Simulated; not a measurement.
Isolated molecules relaxed with PBE0-D4/def2-TZVP; ΔE leaves out vibrations. CBS: MP2 limit from def2 TZ/QZ plus the TZ coupled-cluster correction, frozen cores. DFT in def2-TZVPP. For Ge outer-core shells are correlated without core-valence functions, which leaves a few kJ/mol of doubt a bond. Scalar relativity is left out up to krypton. Each species was taken in one conformer, which may not be the lowest.

`[GeH3][SiH2][SiH2][SiH2][GeH3]` + `C#[C][GeH2][SiH3]` → `C#C[SiH2][GeH3]` + `[SiH3][GeH2][SiH2][SiH2][GeH3]`  (redistribution)

`[GeH3][SiH2][SiH2][SiH2][GeH3]`:

Cartesian coordinates in Å:
```
Ge -2.481 -0.277 -0.905
Si -0.925 -1.734 0.155
Si 0.244 -0.567 1.809
Si 1.059 1.412 0.870
Ge 2.207 0.925 -1.158
H -3.309 -1.021 -1.967
H -3.445 0.322 0.133
H -1.736 0.880 -1.592
H 0.041 -2.229 -0.865
H -1.643 -2.906 0.727
H -0.668 -0.265 2.948
H 1.380 -1.386 2.319
H 1.974 2.118 1.809
H -0.088 2.313 0.568
H 3.357 -0.063 -0.896
H 2.792 2.199 -1.788
H 1.243 0.280 -2.168
```

`C#[C][GeH2][SiH3]`:

```xyz
10

C    -0.696   -2.403   -1.182
C    -0.447   -1.599   -0.319
Ge   -0.044   -0.275    0.986
Si    0.477    1.756   -0.142
H    -0.917   -3.122   -1.937
H     1.140   -0.782    1.824
H    -1.272   -0.122    1.899
H    -0.686    2.184   -0.961
H     1.655    1.549   -1.023
H     0.790    2.814    0.855
```

`C#C[SiH2][GeH3]`:

Cartesian coordinates in Å:
```
C -1.000 -2.251 1.187
C -0.883 -1.355 0.387
Si -0.652 0.022 -0.784
Ge 1.175 1.359 -0.051
H -1.109 -3.044 1.891
H -0.382 -0.532 -2.135
H -1.899 0.828 -0.834
H 0.893 1.919 1.352
H 2.460 0.518 0.001
H 1.396 2.536 -1.015
```

`[SiH3][GeH2][SiH2][SiH2][GeH3]`:

Cartesian coordinates in Å:
```
Si 0.326 0.870 2.502
Ge 1.531 -0.637 1.110
Si 0.017 -1.908 -0.220
Si -1.528 -0.440 -1.176
Ge -0.372 1.323 -2.282
H -0.629 0.112 3.354
H 1.244 1.644 3.378
H -0.444 1.819 1.654
H 2.410 -1.567 1.968
H 2.462 0.164 0.181
H 0.756 -2.634 -1.289
H -0.674 -2.910 0.639
H -2.422 -1.139 -2.141
H -2.371 0.142 -0.095
H -1.353 2.311 -2.936
H 0.551 0.755 -3.373
H 0.496 2.095 -1.274
```

```json
{"level": "PBE-D4", "ΔE (kcal/mol)": "-7.6", "difference from CCSD(T)/CBS": "0.2"}
{"level": "ωB97X-V", "ΔE (kcal/mol)": "-7.2", "difference from CCSD(T)/CBS": "0.6"}
{"level": "ωB97M-V", "ΔE (kcal/mol)": "-8.3", "difference from CCSD(T)/CBS": "-0.5"}
{"level": "PBE", "ΔE (kcal/mol)": "-7.7", "difference from CCSD(T)/CBS": "0.1"}
{"level": "r2SCAN", "ΔE (kcal/mol)": "-8.4", "difference from CCSD(T)/CBS": "-0.6"}
{"level": "HF/def2-TZVPP", "ΔE (kcal/mol)": "-7.6", "difference from CCSD(T)/CBS": "0.2"}
{"level": "MP2/def2-TZVPP", "ΔE (kcal/mol)": "-7.6", "difference from CCSD(T)/CBS": "0.2"}
{"level": "HF/def2-QZVPP", "ΔE (kcal/mol)": "-7.7", "difference from CCSD(T)/CBS": "0.1"}
{"level": "MP2/def2-QZVPP", "ΔE (kcal/mol)": "-8.2", "difference from CCSD(T)/CBS": "-0.4"}
{"level": "MP2/CBS(def2)", "ΔE (kcal/mol)": "-8.6", "difference from CCSD(T)/CBS": "-0.8"}
{"level": "CCSD(T)/CBS", "ΔE (kcal/mol)": "-7.8", "difference from CCSD(T)/CBS": "0"}
```

Largest T1 diagnostic among the species: 0.013.

CCSD(T)/CBS has its own doubt, a few kJ/mol and more with outer-core shells, so smaller differences from it don't rank the levels.

Wall-clock times of runs on species here (10 to 17 atoms): PBE-D4/def2-TZVPP single point (4 runs), 2.3 to 6 s each on 3 to 4 threads, plus one NVIDIA H100 GPU for 2 of the runs; B97M-V/def2-TZVPP single point (3 runs), 7.5 to 9 s each on 3 to 4 threads, plus one NVIDIA H100 GPU for 2 of the runs; wB97X-V/def2-TZVPP single point (4 runs), 7.5 to 28 s each on 3 to 4 threads, plus one NVIDIA H100 GPU for 2 of the runs; MP2/def2-QZVPP single point (4 runs), 13 to 34 s each on 3 to 4 threads, plus one NVIDIA H100 GPU for 2 of the runs; PBE0-D4/def2-TZVP relaxation (4 runs), 17 to 91 s each on 3 to 4 threads, plus one NVIDIA H100 GPU for 2 of the runs; PBE0-D4/def2-TZVP vibrational analysis, 2 min on 4 threads. They ran on Arm Neoverse N1 or Arm Neoverse V1 (where recorded). Some hosts and some GPUs were shared, so the times are rough. The program was a development build.
